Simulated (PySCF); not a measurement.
The PySCF input:
```python
from pyscf import gto, scf, dft

mol = gto.M(
    atom='''
C     0.000000    0.000000    0.000000
H     1.080145   -0.221601    0.001602
H    -0.731980   -0.824630   -0.003806
H    -0.348166    1.046231    0.002204
''',
    basis='def2-sv(p)',
    charge=1,
    spin=0,
    verbose=4,
)

mf = dft.RKS(mol)
mf.xc = 'pbe'
mf.kernel()
mf.analyze()
```

### Question
Give the total energy at the level PBE/def2-SV(P) run with PySCF.

### Answer
-39.3670 Eh

### Question
What is the computed HOMO-LUMO gap (PBE/def2-SV(P))?

### Answer
5.50 eV

### Question
Estimate the nuclear repulsion energy that PBE/def2-SV(P) returns for this input.

### Answer
9.4697 Eh

### Question
What is the computed HOMO energy (PBE/def2-SV(P))?

### Answer
-20.00 eV
